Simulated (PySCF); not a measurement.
Planning a geometry optimisation on `[O+]#[C-]->[Rh](<-[C-]#[O+])(<-[C-]#[O+])<-[C-]#[O+]` (Rh(CO)4) [radical].

Method: PBE0-D3(BJ)/def2-SVP geometry optimisation, gas phase, def2 core potentials past Kr (PySCF 2.14.0). Work: geometry optimisation from a GFN2-xTB start, density fitting, unrestricted. The input is one job of a driver script: a line of settings, then coordinates in Å.

Input:
```
{"job": {"xc": "PBE0", "basis": "def2-SVP", "d3": "d3bj", "grid": 1, "maxiter": 40, "kind": "geom"}, "charge": 0, "multiplicity": 2}
Rh    -0.001710    -0.001970    -0.000120
C      0.572750     0.916340     1.535590
O      0.924490     1.478770     2.469700
C      1.588670    -1.003480     0.005270
O      2.559340    -1.612770     0.008910
C     -1.589090     1.004480    -0.004930
O     -2.555890     1.619700    -0.004510
C     -0.575590    -0.921170    -1.535870
O     -0.922960    -1.479900    -2.474040
```

Hardware: x86-64 server, one thread, on a shared host.

Question: How large is the basis?

Answer: 143 functions.

Question: How long does the run take?

Answer: About 1.7 min. The run took 5 energy-and-gradient evaluations and 42 SCF cycles, 20 s an evaluation on average.

Question: At this speed, how long would 500 such jobs take on 8 cores, one job a core?

Answer: 500/8 gives 63 rounds of 1.7 min, about 1.8 h of wall time and 14 core-hours, if the jobs don't slow each other.

The host was shared with other jobs, so the times are rough.

The run converged: final energy -563.07533 Eh after 4 steps; dipole 0.00 D.
